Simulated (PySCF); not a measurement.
ClSn, doublet, geometry from GFN2-xTB (such geometries of metal compounds can be far from the true shape) (core potentials on Sn).

The PySCF input:
```python
from pyscf import gto, scf, dft

mol = gto.Mole()
mol.atom = '''
    Sn   -0.00000000   -0.00000000   -0.60000371
    Cl    0.00000000    0.00000000    1.76471678
'''
mol.basis = 'def2-svpd'
mol.ecp = {'Sn': 'def2-svpd'}
mol.spin = 1
mol.verbose = 4
mol.build()

mf = dft.UKS(mol)
mf.xc = 'b3lyp'
mf = mf.density_fit(auxbasis='def2-universal-jkfit')
mf.kernel()
```

### Question
What is the computed HOMO energy (DF-B3LYP/def2-SVPD (PySCF))?

### Answer
-4.71 eV

### Question
Estimate the nuclear repulsion energy for this input, with the core potential on Sn.

### Answer
83.6937 Eh

The HOMO energy belongs to the state on which the SCF converged, which isn't shown to be the lowest. The nuclear repulsion depends only on the geometry and the nuclear charges, less the core electrons that the potential on Sn replaces.
